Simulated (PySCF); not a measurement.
C₆ coefficients of unlike pairs at PBE

Calculated with PySCF 2.14 from the dipole response of each species, C₆(A,B) = (3/π) ∫ α_A(iu) α_B(iu) du, in atomic units, from isotropic polarisabilities. For ions this is the dispersion term alone; charge-induced terms of lower order in 1/R come first.

| species | configuration | basis | relativity | α (bohr³) | C₆ (like pair) |
| --- | --- | --- | --- | --- | --- |
| At | [Xe] 4f14 5d10 6s2 6p5 (2P) | aug-cc-pVTZ-DK3 (9s8p6d3f) | spin-free X2C | 41.50 | 511.3 |
| Al(3+) | [Ne] (1S) | x2c-QZVPPall with one added diffuse shell each of s, p, d, f type (10s7p5d3f1g) | spin-free X2C | 0.2746 | 0.2501 |
| Be | [He] 2s2 (1S) | aug-cc-pVDZ (4s3p2d) | none | 42.49 | 256.8 |
| Zr+ | [Kr] 4d2 5s1 (4F) | aug-cc-pVTZ-DK (9s8p6d3f2g) | spin-free X2C | 57.03 | 483.7 |

(1) Estimate C₆ for Zr+ with Be.

No spin-orbit coupling is included.

The other pairs:

| pair | C₆ |
| --- | --- |
| Al(3+), At | 6.892 |
| Be, Al(3+) | 3.227 |
| Zr+, At | 478.9 |
| Be, At | 336.1 |
| Zr+, Al(3+) | 5.593 |

Answers

(1) The integral gives 348.8. The combination rule 2 C_A C_B / (C_A α_B/α_A + C_B α_A/α_B) gives 352.4 and the geometric mean 352.5.
